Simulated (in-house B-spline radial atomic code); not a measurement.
Whole-atom quantities along the 45-electron series, configuration 1s2 2s2 2p6 3s2 3p6 3d10 4s2 4p6 4d3/2(4) 4d5/2(5). Breit and QED terms are first order and not part of the total energy; the density at the nucleus is averaged over the nuclear charge. Computed with a radial B-spline atomic code at the basis-set limit: Dirac-Hartree-Fock, jj configuration that fills j = l - 1/2 first, finite nuclei.

For ions that NIST doesn't list, the configuration is carried over from the isoelectronic series.

```tsv
ion	Z	E/Z² (Eh)	Σ<r²> (bohr²)	n(0)/Z³ (bohr⁻³)	Lamb diamagnetic shielding (ppm)	repulsion over attraction	Breit energy (eV)	vacuum polarisation (eV)
Es54+	99	-3.2492	1.9104	9.9333	14194.9	0.076808	1274.02	-338.44
Fm55+	100	-3.2652	1.8559	10.445	14455.1	0.075768	1321.77	-360.57
Md56+	101	-3.2814	1.8035	11.025	14721.7	0.074735	1371.06	-384.36
No57+	102	-3.2977	1.7531	11.645	14994.7	0.073709	1421.93	-409.79
Lr58+	103	-3.3143	1.7046	12.245	15273.6	0.072693	1474.37	-436.73
Rf59+	104	-3.3311	1.6579	12.95	15560.3	0.071681	1528.55	-465.83
Db60+	105	?	?	?	?	?	?	?
Sg61+	106	-3.3655	1.5695	14.513	16156.9	0.069674	1642.26	-530.41
Bh62+	107	-3.3831	1.5277	15.379	16467.5	0.068678	1701.94	-566.23
Hs63+	108	-3.401	1.4874	16.339	16787.5	0.067685	1763.63	-604.84
Mt64+	109	-3.4191	1.4485	17.225	17114.8	0.066705	1827.23	-645.47
Ds65+	110	-3.4376	1.4109	18.22	17452.6	0.065726	1893.02	-689.33
Rg66+	111	?	?	?	?	?	?	?
Cn67+	112	-3.4756	1.3396	20.564	18162.3	0.06377	2031.61	-787.89
Fl69+	114	-3.5152	1.2729	23.227	18918.9	0.061827	2180.05	-901.7
Mc70+	115	-3.5357	1.2411	24.774	19318	0.060855	2258.37	-965.7
Lv71+	116	?	?	?	?	?	?	?
Ts72+	117	-3.578	1.1807	28.129	20158.6	0.058919	2423.63	-1108.39
Og73+	118	-3.6	1.1518	30.038	20603.5	0.05795	2511	-1188.59
```

(1) Fill in the row of Db60+.

(2) Fill in the row of Rg66+.

(3) Fill in the row of Lv71+.

(4) With what power of Z does the column «Breit energy (eV)» change over this range?

## Answers

(1) E/Z² (Eh): -3.3482; Σ<r²> (bohr²): 1.6129; n(0)/Z³ (bohr⁻³): 13.704; Lamb diamagnetic shielding (ppm): 15854.6; repulsion over attraction: 0.070675; Breit energy (eV): 1584.49; vacuum polarisation (eV): -497.

(2) E/Z² (Eh): -3.4564; Σ<r²> (bohr²): 1.3746; n(0)/Z³ (bohr⁻³): 19.378; Lamb diamagnetic shielding (ppm): 17802.3; repulsion over attraction: 0.064745; Breit energy (eV): 1961.17; vacuum polarisation (eV): -737.

(3) E/Z² (Eh): -3.5566; Σ<r²> (bohr²): 1.2104; n(0)/Z³ (bohr⁻³): 26.362; Lamb diamagnetic shielding (ppm): 19730.2; repulsion over attraction: 0.059888; Breit energy (eV): 2339.45; vacuum polarisation (eV): -1034.14.

(4) A fit of the logarithm of its size against log Z from Z = 99 to 118 has slope 3.86.

Run times: 19 timed runs behind this took 0.35 to 0.57 s of wall time each (median 0.54 s), on one thread (processor not recorded).
